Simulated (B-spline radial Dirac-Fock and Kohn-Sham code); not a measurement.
**Po⁶⁰⁺: scattering cross sections and density moments**

System: the Po⁶⁰⁺ ion, 1s2 2s2 2p6 3s2 3p6 3d6.

The computed values come from a radial B-spline solver: Dirac-Fock densities.

* Sum of ⟨r⟩: 2.682 bohr
* Sum of ⟨r²⟩: 0.4269 bohr²
* Sum of ⟨1/r⟩: 520.04 per bohr
* Langevin diamagnetic susceptibility: -0.338 × 10⁻⁶ cm³/mol
* Lamb shielding (α²/3)Σ⟨1/r⟩: 9231 ppm

Coherent scattering is the Thomson cross section weighted by f₀², without anomalous dispersion; incoherent scattering is Klein-Nishina weighted by S. The Lamb formula is the non-relativistic shielding expression. Electron correlation is left out. A dash stands where the photon energy is too low for the approximation behind that column; near and below the binding energies the other columns are rough too.

```
hν (keV)  coherent (b)  incoherent (b)  incoherent per electron (b)
       1         382.9               –                            –
       5         375.2               –                            –
 17.4793         301.8               –                            –
      20         282.6               –                            –
      30         210.4               –                            –
     200         14.71           7.827                        0.326
     500         2.878           6.444                        0.268
    1000        0.7695           4.916                        0.205
```

Incoherent scattering overtakes coherent scattering between 200 and 500 keV.
